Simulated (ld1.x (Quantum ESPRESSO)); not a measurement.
europium: TM pseudisation with PBE, fully relativistic reference atom.

| Property | Result |
| --- | --- |
| Element | europium (Eu) |
| Generator | ld1.x (Quantum ESPRESSO) 7.5 |
| Type | norm-conserving Troullier–Martins (Kleinman–Bylander form) |
| Functional | PBE |
| Relativity | fully relativistic |
| Frozen core | [Kr] 4d10 5s2 |
| Valence charge | 15 |
| Reference configuration | 4f7 5p6 5d0 6s1.75 6p0.25 |
| Partial waves | 6s (bound): rc 3.65 bohr; 5p (bound): rc 2.20 bohr; 4f (bound): rc 1.15 bohr; 5d (bound, empty): rc 2.98 bohr |
| Local potential | the d channel |
| Core correction | none |

Open shells are filled in proportion to 2j + 1 (rel_dist='average').

Occupied shells without a wave of their own: 6p. They enter only through the test configuration that unscreens the potential.

All-electron outer shells of the reference configuration (PBE, scalar-relativistic, ld1.x):

```
shell  level (eV)  outermost node (bohr)  outermost maximum (bohr)
   4d     -135.16                   0.27                      0.57
   5s      -45.02                   0.67                      1.23
   5p      -24.12                   0.72                      1.41
   6s       -3.82                   1.67                      3.60
   4f       -3.06                      –                      0.60
   5d       -1.81                   0.82                      2.13
   6p       -1.36                   2.02                      4.86
```

Question: Estimate the cutoffs (Ry, on a coarse ladder) from which the occupation-weighted sum of valence levels, in a spherical-Bessel basis at the reference potential, stays within 10 and 1 mRy of its value at 400 Ry.

Answer: 260 Ry and over 300 Ry.

Question: Does the potential have ghost states?

Answer: Ghost state, extra bound levels that the all-electron valence spectrum of the same l lacks: s at -22.5 eV. A true bound ghost makes a file unfit for plane-wave use.

Question: Which valence shell sets the plane-wave cutoff?

Answer: 4f: its level needs 300 Ry to come within 1 mRy, against 25 Ry for 5p.

Question: Tests: 4f7 5p6 5d0 6s2 6p0; 4f7 5p6 5d0 6s1 6p0; 4f7 5p6 5d0 6s0 6p0; 4f6 5p6 5d1 6s2 6p0; 4f7 5p6 5d0 6s1.5 6p0; 4f7 5p6 5d1 6s1 6p0; 4f8 5p6 5d0 6s0 6p0. Which has the largest error in its energy relative to the reference configuration, and how large is it?

Answer: 4f6 5p6 5d1 6s2 6p0, with -268 meV (all-electron minus pseudo) on +2.73 eV.

Run time: the calculation behind this needed 5.7 s of wall time on one thread (processor not recorded).
